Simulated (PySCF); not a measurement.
How methods differ on the excitation energy of Po²⁺

Po²⁺ [Xe] 4f14 5d10 6s2 6p2 (3P) → Po²⁺ [Xe] 4f14 5d10 6s1 6p3 (5S), as a difference of total energies. Computed with PySCF 2.14 in ANO-RCC-VTZP, with scalar relativity by spin-free X2C-1e. Correlated levels: valence: [Xe] 4f14 5d10 frozen. The calculations carry no spin-orbit coupling.

```tsv
method	excitation energy (cm⁻¹)
UHF	64294
MP2 (valence)	69836
SCS-MP2 (valence)	72320
CCSD (valence)	70958
CCSD(T) (valence)	71103
```

Spin-orbit coupling is strong in these open shells (close to jj coupling). The scalar numbers leave it out and a first-order estimate fails, so it can dominate the gap to the real levels.
